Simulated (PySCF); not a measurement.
Constitutional and geometric isomers with formula CH6N2Si. All species are isolated molecules in the gas phase. One relaxed conformer stands for each flexible species; it need not be the lowest. Strings in code marks are SMILES.

Quantity: vertical ionisation energy (energy after one electron is removed minus that of the parent at the parent's geometry), in eV.

Case: `N/C=[SiH]\N`. Geometry of `N/C=[SiH]\N` (neutral, multiplicity 1, Å):

```xyz
10

N     -1.4952    -0.7677     0.1859
C     -0.9121     0.3718     0.5910
Si     0.8335     0.7391     0.4914
N      1.5241    -0.2883    -0.7399
H     -0.9362    -1.4200    -0.3413
H     -2.3319    -1.1233     0.6144
H     -1.5497     1.0063     1.2046
H      0.9525     2.2064     0.2336
H      1.5133     0.0146    -1.7031
H      2.4018    -0.7389    -0.5366
```

Question: What is the computed vertical ionisation energy (energy after one electron is removed minus that of the parent at the parent's geometry) (PBE-D3(BJ)/def2-TZVP // PBE0-D4/def2-TZVP (PySCF))?

Answer: 6.96 eV.
